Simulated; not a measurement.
Results of a calculation; reference values are marked as such.
Correlation energies from several functionals, in hartree. Species: H 1s1; Sr+ [Kr] 5s1; Cu [Ar] 3d10 4s1; Lr3+ [Rn] 5f14; Li2+ 1s1. Level of theory: non-relativistic Kohn-Sham, r2SCAN, spin-polarised, spherical densities, point nucleus; meta-GGA in the generalised Kohn-Sham scheme (a radial shooting solver on a logarithmic mesh with Libxc functionals). Every spin shell is full or empty, so the densities are truly spherical. Functionals are evaluated on that one density, not self-consistently.

functional           H      Sr+       Cu     Lr3+        Li2+
PW92         -0.022090  -3.4026  -2.5449  -10.981   -0.034201
VWN5         -0.022049  -3.4180  -2.5572  -11.024   -0.034136
Wigner               0  -1.9386  -1.5132  -5.4645           0
Chachiyo     -0.022113  -3.3550  -2.5048  -10.872   -0.033857
LYP                  0  -1.8079  -1.3695  -5.6297           0
P86         -0.0024891  -2.0809  -1.5265  -7.4036   0.0043580
PW91        -0.0064440  -1.9825  -1.4583  -7.0831  -0.0077506
AM05         -0.019313  -3.1477  -2.3420  -10.409   -0.029873
revTPSS              0  -1.8544  -1.3687  -6.6632           0
SCAN                 0  -1.8247  -1.3647  -6.6754           0
r2SCAN               0  -1.8399  -1.3718  -6.6763           0
B95                  0  -2.2081  -1.5999  -8.2990           0

Run times: 5 timed runs behind this needed 0.09 to 0.47 s of wall time each (median 0.29 s), on one thread (processor not recorded).
